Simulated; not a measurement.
Gas-phase electronic energies from the program, PBE0-D4/def2-TZVP geometries. CCSD(T)/CBS is the MP2 limit (def2-TZVPP, def2-QZVPP) plus CCSD(T) − MP2 in def2-TZVPP, frozen cores. This one scheme is used for every species. DFT in def2-TZVPP. For Ge outer-core shells are correlated without core-valence functions, which leaves a few kJ/mol of doubt a bond. Scalar relativity is left out up to krypton. One conformer a species, not always the lowest.

Reaction (hydrogenolysis of a Ge–O bond): `[F][GeH2][O]C(F)(F)F` + H₂ → `[F][GeH3]` + `OC(F)(F)F`

`[F][GeH2][O]C(F)(F)F`:

Cartesian coordinates in Å:
```
F 2.175 0.667 -0.031
Ge 0.876 0.368 1.062
O -0.244 -0.748 0.216
C -0.910 -0.458 -0.897
F -2.090 -1.069 -0.897
F -1.137 0.865 -1.028
F -0.251 -0.848 -1.990
H 1.390 -0.478 2.219
H 0.191 1.700 1.347
```

H₂:

```xyz
2

H     0.054    0.368   -0.022
H    -0.054   -0.368    0.022
```

`[F][GeH3]`:

```xyz
5

F    -1.449    0.535    0.582
Ge    0.080   -0.030   -0.032
H    -0.153   -0.383   -1.506
H     1.067    1.130    0.144
H     0.456   -1.253    0.812
```

`OC(F)(F)F`:

Cartesian coordinates in Å:
```
O -0.296 0.130 -1.042
C -0.110 -0.070 0.271
F 0.763 -1.056 0.516
F -1.269 -0.389 0.814
F 0.365 1.021 0.888
H 0.547 0.364 -1.447
```

| species | ωB97X-V energy (Eh) |
| --- | --- |
| `[F][GeH2][O]C(F)(F)F` | -2590.85963 |
| H₂ | -1.17262 |
| `[F][GeH3]` | -2178.49299 |
| `OC(F)(F)F` | -413.53028 |

(1) Work out ΔE.

Largest T1 diagnostic among the species: 0.012.

Answers

(1) ΔE = (-2178.49299) + (-413.53028) − (-2590.85963) − (-1.17262) = 0.00898 Eh = +23.6 kJ/mol. CCSD(T)/CBS gives +24.0 kJ/mol.

In def2-TZVPP, CCSD(T) changes the Hartree–Fock value by +13.4 kJ/mol (the triples alone add +4.0 kJ/mol) and MP2 changes it by +18.9 kJ/mol. The D4 term adds +10.1 kJ/mol with B3LYP and +5.6 kJ/mol with PBE0; it sums over pairs of atoms, weighted by their polarisabilities, and B3LYP, whose exchange is more repulsive, gets the larger term.

B3LYP here is the variant with VWN-RPA as its local correlation; programs differ in this.

Wall times of runs on species here (2 to 9 atoms): CCSD(T)/def2-QZVPP single point, 0.15 s on 2 threads; wB97X-V/def2-TZVPP single point (4 runs), 0.15 to 15 s each on 2 threads; PBE0-D4/def2-TZVP relaxation (4 runs), 0.15 to 49 s each on 2 threads, plus one NVIDIA H100 GPU for one of the runs; PBE0-D4/def2-TZVP vibrational analysis (3 runs), 0.15 to 60 s each on 2 threads. The processor was AMD EPYC 7R13 (where recorded). Some hosts and some GPUs were shared with other jobs. The program was a development build.
